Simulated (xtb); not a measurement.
BiI3, triplet, geometry from GFN2-xTB (such geometries of metal compounds can be far from the true shape) (a higher spin typed on purpose: for a closed-shell molecule this is an excited state).

The xtb input:
```
$ xtb mol.xyz --gfn 1 --uhf 2 --alpb hexane --json

# file mol.xyz
4

Bi    -0.19221900    -0.15333299    -0.01028998
I      0.91037393    -2.89185738     0.04799698
I      2.00172748     1.59677686     0.10715770
I     -2.61107920     1.53520576    -0.13904017
```

Q: What does this run give for the total energy, partial charges in atom order, dipole moment?

A: 
```yaml
total_energy: -28.185978 Ry
partial_charges_in_atom_order: Bi1 0.51, I2 -0.17, I3 -0.16, I4 -0.17
dipole_moment: 1.23 D
```
